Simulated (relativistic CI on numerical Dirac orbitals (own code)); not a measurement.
**Crystal-field levels of Cm³⁺, 5f7**

Calculated by Dirac-Coulomb-Breit CI, orbitals from a KLI potential per configuration, a model potential for QED, valence Slater integrals scaled by 0.8, one configuration in a parametric crystal field (own radial code).

Field parameters in Wybourne normalisation; cubic f-shell fields have B⁴₄ = √(5/14) B⁴₀ and B⁶₄ = −√(7/2) B⁶₀. The field is a parameter set, without covalency.

S and J are read from ⟨S²⟩ = S(S + 1) and ⟨J²⟩ = J(J + 1) of each level; they are not fictitious spins.

D3h, B20 = 2520, B40 = -1460, B60 = -1350, B66 = 1210 cm⁻¹, the lowest 16 levels:

```
E (cm⁻¹)  Degeneracy     S     J
     0.0           2  3.30  3.50
    34.5           2  3.30  3.50
    53.8           2  3.30  3.50
    60.3           2  3.30  3.50
   16919           2  2.07  3.51
   17555           2  2.09  3.53
   17728           2  2.06  3.51
   17905           2  2.09  3.52
   20291           2  2.33  2.66
   20782           2  2.34  2.58
   20885           2  2.34  2.62
   21354           2  2.20  3.49
   21669           2  2.21  3.51
   21683           2  2.23  3.50
   21852           2  2.23  3.48
   22489           2  2.18  4.32
```

Principal g values of the ground doublet: 0.24, 0.24, 13.52.

Oh, B40 = -6410, B60 = 2010 cm⁻¹, the lowest 10 levels:

```
E (cm⁻¹)  Degeneracy  Irrep     S     J
     0.0           2     Γ6  3.29  3.51
     8.2           4     Γ8  3.30  3.50
    35.6           2     Γ7  3.30  3.50
   16746           4     Γ8  2.05  3.66
   16859           2     Γ6  2.09  3.72
   18372           2     Γ7  2.16  3.52
   20075           4     Γ8  2.33  3.09
   20121           2     Γ7  2.31  3.35
   20980           2     Γ6  2.19  3.67
   21259           4     Γ8  2.20  3.87
```

Principal g values of the ground doublet: 4.51, 4.51, 4.51.

The next free-ion level lies 17543 cm⁻¹ above the lowest; the field splits the ground level into components whose J stays near 7/2 as long as their spread is small against that gap.

Levels of this model without a field, named by their leading LS term (the scale mimics covalency, so terms lie below those of the real free ion): 8S°_7/2 0, 4D°_7/2 17543, 6P°_5/2 20743, 6I°_7/2 21618, 6P°_3/2 22826, 6I°_9/2 22986, 6I°_17/2 24391, 6I°_11/2 24875 cm⁻¹.
